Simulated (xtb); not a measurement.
C3H12AlN, charge +1, doublet, geometry from GFN2-xTB (such geometries of metal compounds can be far from the true shape) (a state made from the parent by changing its charge; the spin is typed, not shown lowest); GFN2-xTB run with xtb.

The xtb input:
```
$ xtb mol.xyz --gfn 2 --chrg 1 --uhf 1 --opt --json

# file mol.xyz
17

Al     0.71248007     1.09016912     0.91644691
H      2.25969373     0.82567923     0.69263644
H      0.18420506     2.47416830     0.33101373
H      0.20126794     0.75331462     2.37901565
C      0.26072494     0.00591586    -1.57664093
N     -0.16411570    -0.30628281    -0.21346564
C     -1.59599639    -0.05935777    -0.05550945
C      0.19271918    -1.67193856     0.16349166
H     -0.30176675    -0.56899093    -2.31660251
H      1.32460460    -0.21096976    -1.69326515
H      0.10069949     1.07303420    -1.77269646
H     -1.90952416    -0.32466659     0.95631666
H     -2.18661000    -0.63525319    -0.77243197
H     -1.80159568     1.00615841    -0.21422831
H     -0.30454576    -2.40619877    -0.47498717
H      1.27265874    -1.80702686     0.07768064
H     -0.09720463    -1.85518484     1.19995045
```

The log (banner, timings and long lists left out):

```
   ID    Z sym.   atoms
    1   13 Al     1
    2    1 H      2-4, 9-17
    3    6 C      5, 7, 8
    4    7 N      6

           -------------------------------------------------
          |                Calculation Setup                |
           -------------------------------------------------

           -------------------------------------------------
          |                 G F N 2 - x T B                 |
           -------------------------------------------------

          ...................................................
          :                      SETUP                      :
          :.................................................:
          :  # basis functions                  38          :
          :  # atomic orbitals                  37          :
          :  # shells                           23          :
          :  # electrons                        31          :
          :  max. iterations                   250          :
          :  Hamiltonian                  GFN2-xTB          :
          :  restarted?                      false          :
          :  GBSA solvation                  false          :
          :  PC potential                    false          :
          :  electronic temp.          300.0000000     K    :
          :  accuracy                    1.0000000          :
          :  -> integral cutoff          0.2500000E+02      :
          :  -> integral neglect         0.1000000E-07      :
          :  -> SCF convergence          0.1000000E-05 Eh   :
          :  -> wf. convergence          0.1000000E-03 e    :
          :  Broyden damping             0.4000000          :
          :  net charge                          1          :
          :  unpaired electrons                  1          :
          ...................................................

 iter      E             dE          RMSdq      gap      omega  full diag
   1    -16.0209632 -0.160210E+02  0.752E+00    5.28       0.0  T
   2    -16.2188594 -0.197896E+00  0.606E+00    5.84       1.0  T
   3    -16.2711364 -0.522770E-01  0.243E+00    6.06       1.0  T
   4    -16.2539508  0.171856E-01  0.373E+00    5.78       1.0  T
   5    -16.2354173  0.185335E-01  0.307E+00    5.85       1.0  T
   6    -16.2767135 -0.412963E-01  0.654E-01    6.08       1.0  T
   7    -16.2786437 -0.193014E-02  0.458E-01    6.12       1.0  T
   8    -16.2785395  0.104201E-03  0.459E-01    6.11       1.0  T
[...]
         :: total energy             -16.081988726903 Eh    ::
 * total energy  :   -16.0819887 Eh     change        0.4423129E-11 Eh
   *** GEOMETRY OPTIMIZATION CONVERGED AFTER 1 ITERATIONS ***
         :: total energy             -16.081988726900 Eh    ::
[...]

Wiberg/Mayer (AO) data.
largest (>0.10) Wiberg bond orders for each atom

 ---------------------------------------------------------------------------
     #   Z sym  total        # sym  WBO       # sym  WBO       # sym  WBO
 ---------------------------------------------------------------------------
     1  13 Al   2.959 --     3 H    0.699     4 H    0.690     2 H    0.690
                             6 N    0.547
     2   1 H    0.739 --     1 Al   0.690
     3   1 H    0.796 --     1 Al   0.699
     4   1 H    0.739 --     1 Al   0.690
     5   6 C    3.946 --     6 N    0.983     9 H    0.958    10 H    0.958
                            11 H    0.937
     6   7 N    3.565 --     5 C    0.983     7 C    0.983     8 C    0.980
                             1 Al   0.547
     7   6 C    3.946 --     6 N    0.983    13 H    0.958    12 H    0.958
                            14 H    0.937
     8   6 C    3.943 --     6 N    0.980    15 H    0.962    16 H    0.960
                            17 H    0.960
     9   1 H    0.984 --     5 C    0.958
    10   1 H    0.990 --     5 C    0.958
    11   1 H    0.988 --     5 C    0.937
    12   1 H    0.990 --     7 C    0.958
    13   1 H    0.984 --     7 C    0.958
    14   1 H    0.988 --     7 C    0.937
    15   1 H    0.985 --     8 C    0.962
    16   1 H    0.990 --     8 C    0.960
    17   1 H    0.990 --     8 C    0.960
 ---------------------------------------------------------------------------

Topologies differ in total number of bonds
Writing topology from bond orders to xtbtopo.mol

molecular dipole:
                 x           y           z       tot (Debye)
 q only:       -0.025       0.042      -0.029
   full:       -0.036       0.044      -0.042       0.181
molecular quadrupole (traceless):
                xx          xy          yy          xz          yz          zz
 q only:       -0.513       1.133       0.592       0.823       1.457      -0.080
  q+dip:       -0.601       1.640       0.500       1.383       2.095       0.102
   full:       -1.055       2.666       1.043       2.060       3.413       0.012

optimized geometry written to: xtbopt.xyz

           -------------------------------------------------
          | TOTAL ENERGY              -16.081988726900 Eh   |
          | GRADIENT NORM               0.000027534908 Eh/α |
          | HOMO-LUMO GAP               6.113594113367 eV   |
           -------------------------------------------------

normal termination of xtb
```
